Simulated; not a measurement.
Species: Os+. Configuration: [Xe] 4f14 5d6 6s1 (the NIST ground configuration).

All-electron calculation, scalar-relativistic Kohn-Sham, PBE, spin-unpolarised, spherical densities, finite nucleus; Fermi nuclear charge, rms radius 5.4126 fm. Program: a radial shooting solver on a logarithmic mesh with Libxc functionals.

Energy parts (eV):
total: -469406.56
kinetic: 520058.32
electron-nucleus: -1162576.16
Hartree: 182306.28
exchange-correlation: -9195.00

Orbitals (lengths in bohr, moments of r in powers of bohr; <r^-3> diverges for s and p1/2; r(max) is where P^2 peaks):
| orbital | occ. | eigenvalue (eV) | <r^-3> | r(max) | <1/r> |
|---|---|---|---|---|---|
| 1s | 2 | -73854.11 | - | 0.01103 | 90.42 |
| 2s | 2 | -12869.88 | - | 0.06340 | 21.17 |
| 2p | 6 | -11210.60 | 21900 | 0.05219 | 19.05 |
| 3s | 2 | -3001.224 | - | 0.1788 | 7.845 |
| 3p | 6 | -2513.759 | 4934 | 0.1774 | 7.212 |
| 3d | 10 | -1968.343 | 625.9 | 0.1445 | 6.804 |
| 4s | 2 | -639.6729 | - | 0.4048 | 3.345 |
| 4p | 6 | -479.7299 | 1162 | 0.4251 | 3.033 |
| 4d | 10 | -280.9041 | 127.3 | 0.4346 | 2.707 |
| 4f | 14 | -60.0174 | 22.94 | 0.4056 | 2.241 |
| 5s | 2 | -99.5506 | - | 0.9137 | 1.335 |
| 5p | 6 | -58.9219 | 179.6 | 1.031 | 1.127 |
| 5d | 6 | -14.1407 | 9.677 | 1.353 | 0.7477 |
| 6s | 1 | -13.1364 | - | 2.397 | 0.4552 |

The highest occupied level is 6s at -13.136 eV. For comparison, the ionisation energy in NIST's Atomic Spectra Database is 17 eV (semi-empirical). In exact Kohn-Sham theory the highest level is minus the ionisation energy, but local and semilocal functionals leave it too shallow, through self-interaction and a potential that decays too fast; potentials with the right tail come closer. Summed over all electrons, <r^2> = 52.99 bohr^2, which gives a Langevin (diamagnetic) susceptibility term of -42 x 10^-6 cm^3/mol. The electron density at the nucleus is 1.789e+06 e/bohr^3 (large components only). The density falls to 0.001 e/bohr^3 at r = 4.17 bohr.

Beside tabulated values, note that spin-unpolarised runs miss the spin-polarisation part of the exchange energy of open shells.

Timing: the run behind this took 0.17 s on one thread (processor not recorded).
